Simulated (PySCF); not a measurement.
Several orderings of computed values.

Each SMILES stands for a single optimised conformer of the isolated species, non-relativistic unless stated. Electronic properties by PySCF.

The conformers computed, where there is a choice (atom-mapped SMILES and torsion angles):
- `[NH2:1][Si@@H:2]([SiH3:3])[c:4]1[cH:5][cH:6][n:7][cH:8][cH:9]1`: N1–Si2–C4–C5 155°, H–N1–Si2–Si3 180°, H–N1–Si2–Si3 41°
- `[NH2:1][SiH2:2][NH:3][CH:4]=[O:5]`: N1–Si2–N3–C4 60°, Si2–N3–C4–O5 -2°, H–N1–Si2–N3 -67°, H–N1–Si2–N3 71°

(1) Rank by lowest singlet excitation, lowest first (TDDFT CAM-B3LYP/def2-SVPD at PBE0-D3(BJ)/def2-SVP geometries).
A. `CC(C)(C)[O][Ti]([Cl])([Cl])[Cl]`
B. `Clc1cn[se]c1`
C. `[H][Si](Br)(Br)Br`
D. `N[Si@@H]([SiH3])c1ccncc1`
E. `N[SiH2]NC=O`
F. `F[Si@@H]([SiH3])[GeH3]`
G. `[AlH2][N]=C=S`

(2) By how much do the two ends of that ranking differ?

(3) Rank by electronic spatial extent ⟨r²⟩ about the centre of nuclear charge, highest first (CAM-B3LYP/def2-SVPD at PBE0-D3(BJ)/def2-SVP geometries).
A. `N[SiH2]NC=O`
B. `ClC1=N[Se]C=C1`
C. `[AlH2][N]=C=S`
D. `[H][Si](Br)(Br)Br`
E. `N[Si@@H]([SiH3])c1ccncc1`
F. `Clc1cnc[se]1`
G. `F[Si@@H]([SiH3])[GeH3]`
H. `ClC1=C[Se]N=C1`

(4) Rank by HOMO energy, lowest first (CAM-B3LYP/def2-SVPD at PBE0-D3(BJ)/def2-SVP geometries).
A. `CC(C)(C)[O][Ti]([Cl])([Cl])[Cl]`
B. `ClC1=C[Se]N=C1`
C. `N[Si@@H]([SiH3])c1ccncc1`
D. `[H][Si](Br)(Br)Br`
E. `N[SiH2]NC=O`
F. `F[Si@@H]([SiH3])[GeH3]`

(5) By how much do the two ends of that ranking differ?

(6) Rank by static isotropic polarisability, highest first (CAM-B3LYP/def2-SVPD at PBE0-D3(BJ)/def2-SVP geometries).
A. `N[SiH2]NC=O`
B. `[H][Al]([H])[N]=C=S`
C. `Clc1cn[se]c1`
D. `F[Si@@H]([SiH3])[GeH3]`
E. `CC(C)(C)[O][Ti]([Cl])([Cl])[Cl]`

(7) Rank by dipole moment, lowest first (CAM-B3LYP/def2-SVPD at PBE0-D3(BJ)/def2-SVP geometries).
A. `[SiH3][Si@@H](c1ccncc1)N`
B. `N[SiH2]NC=O`
C. `ClC1=CN=C[Se]1`
D. `Br[SiH](Br)Br`

(8) By how much do the two ends of that ranking differ?

(9) Rank by lowest triplet excitation (Tamm–Dancoff), highest first (TDA CAM-B3LYP/def2-SVPD at PBE0-D3(BJ)/def2-SVP geometries).
A. `[se]1c(Cl)cnc1`
B. `Clc1cn[se]c1`
C. `CC(C)(C)[O][Ti]([Cl])([Cl])[Cl]`
D. `N[SiH2]NC=O`
E. `N[Si@@H]([SiH3])C1=CC=NC=C1`
F. `Clc1cc[se]n1`
G. `F[Si@@H]([SiH3])[GeH3]`

(10) By how much do the two ends of that ranking differ?

Results:

(1) G (4.22 eV), A (4.59 eV), D (4.76 eV), B (4.96 eV), E (5.52 eV), F (5.89 eV), C (6.15 eV).

(2) By 1.93 eV, between `[H][Si](Br)(Br)Br` and `[H][Al]([H])[N]=C=S`.

(3) E (1985 bohr²), D (1821 bohr²), G (1120 bohr²), H (1078 bohr²), B (1055 bohr²), F (923 bohr²), C (721 bohr²), A (557 bohr²).

(4) A (-10.35 eV), D (-9.89 eV), F (-9.18 eV), E (-8.97 eV), C (-8.71 eV), B (-8.45 eV).

(5) By 1.90 eV, between `Clc1cn[se]c1` and `CC(C)(C)[O][Ti]([Cl])([Cl])[Cl]`.

(6) E (132.8 au), D (93.1 au), C (78.2 au), B (71.9 au), A (57.8 au).

(7) D (0.77 D), C (1.38 D), A (2.98 D), B (3.32 D).

(8) By 2.55 D, between `N[SiH2]NC=O` and `[H][Si](Br)(Br)Br`.

(9) G (5.24 eV), D (5.04 eV), C (4.40 eV), E (4.10 eV), F (3.81 eV), B (3.61 eV), A (3.44 eV).

(10) By 1.80 eV, between `F[Si@@H]([SiH3])[GeH3]` and `Clc1cnc[se]1`.

Run times: 9 timed runs behind this (TDDFT CAM-B3LYP/def2-SVPD; inputs of 5 to 19 atoms) took 11 s to 21 min of wall time each (median 70 s), on 1 to 2 threads of Arm Neoverse N1 or Intel Xeon 6975P-C (where recorded). Some hosts were shared with other jobs, which can slow a run.
